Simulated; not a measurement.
Sm37+, 25 electrons, occupied as [Ne] 3s1.5 3p6 3d7 4s0.5 (fractional occupations, a model configuration). Calculated with a radial shooting solver on a logarithmic mesh with Libxc functionals: scalar-relativistic Kohn-Sham, exchange-only PBE, spin-polarised, spherical densities, point nucleus; open shells are filled with parallel spins first (spin-orbit coupling, left out, can overturn this in heavy ions).

Normalised radial functions P(r) = r R(r), r in bohr:

| r | 4s up | 4s down |
|---|---|---|
| 0.001308 | 0.1527 | 0.1526 |
| 0.001475 | 0.1680 | 0.1678 |
| 0.001663 | 0.1846 | 0.1844 |
| 0.001875 | 0.2024 | 0.2022 |
| 0.002114 | 0.2215 | 0.2213 |
| 0.002384 | 0.2419 | 0.2416 |
| 0.002688 | 0.2635 | 0.2632 |
| 0.00303 | 0.2862 | 0.2858 |
| 0.003417 | 0.3097 | 0.3094 |
| 0.003852 | 0.3340 | 0.3336 |
| 0.004343 | 0.3585 | 0.3581 |
| 0.004897 | 0.3828 | 0.3824 |
| 0.005521 | 0.4064 | 0.4059 |
| 0.006225 | 0.4284 | 0.4279 |
| 0.007019 | 0.4479 | 0.4473 |
| 0.007914 | 0.4637 | 0.4631 |
| 0.008923 | 0.4745 | 0.4739 |
| 0.01006 | 0.4786 | 0.4780 |
| 0.01134 | 0.4743 | 0.4738 |
| 0.01279 | 0.4597 | 0.4592 |
| 0.01442 | 0.4327 | 0.4322 |
| 0.01626 | 0.3914 | 0.3909 |
| 0.01833 | 0.3338 | 0.3334 |
| 0.02067 | 0.2587 | 0.2584 |
| 0.0233 | 0.1655 | 0.1653 |
| 0.02628 | 0.0546 | 0.0545 |
| 0.02963 | -0.0719 | -0.0719 |
| 0.0334 | -0.2100 | -0.2098 |
| 0.03736 | -0.3437 | -0.3433 |
| 0.04212 | -0.4836 | -0.4831 |
| 0.0475 | -0.6087 | -0.6080 |
| 0.05355 | -0.7050 | -0.7042 |
| 0.06038 | -0.7572 | -0.7563 |
| 0.06808 | -0.7500 | -0.7491 |
| 0.07676 | -0.6710 | -0.6700 |
| 0.08654 | -0.5130 | -0.5122 |
| 0.09758 | -0.2782 | -0.2776 |
| 0.11 | 0.0194 | 0.0196 |
| 0.124 | 0.3513 | 0.3511 |
| 0.1399 | 0.6754 | 0.6748 |
| 0.1577 | 0.9393 | 0.9386 |
| 0.1778 | 1.0872 | 1.0872 |
| 0.2005 | 1.0717 | 1.0730 |
| 0.226 | 0.8661 | 0.8693 |
| 0.2548 | 0.4767 | 0.4821 |
| 0.2873 | -0.0512 | -0.0443 |
| 0.324 | -0.6364 | -0.6289 |
| 0.3653 | -1.1758 | -1.1693 |
| 0.4118 | -1.5694 | -1.5656 |
| 0.4643 | -1.7477 | -1.7475 |
| 0.5236 | -1.6938 | -1.6962 |
| 0.5903 | -1.4489 | -1.4517 |
| 0.6656 | -1.0969 | -1.0984 |
| 0.7504 | -0.7320 | -0.7322 |
| 0.8461 | -0.4268 | -0.4268 |
| 0.954 | -0.2149 | -0.2151 |
| 1.076 | -0.0921 | -0.0925 |
| 1.213 | -0.0331 | -0.0333 |
| 1.367 | -0.0097 | -0.0099 |
| 1.542 | -0.0023 | -0.0024 |

4s up: eigenvalue -1597.6 eV, 3 radial nodes at r = 0.0277, 0.109, 0.284 bohr, <r> = 0.483 bohr, 90 % of the charge inside 0.680 bohr. 4s down (empty): eigenvalue -1589.3 eV, 3 radial nodes at r = 0.0277, 0.109, 0.285 bohr, <r> = 0.483 bohr, 90 % of the charge inside 0.681 bohr.

Timing: the calculation behind this took 0.22 s on one thread (processor not recorded).
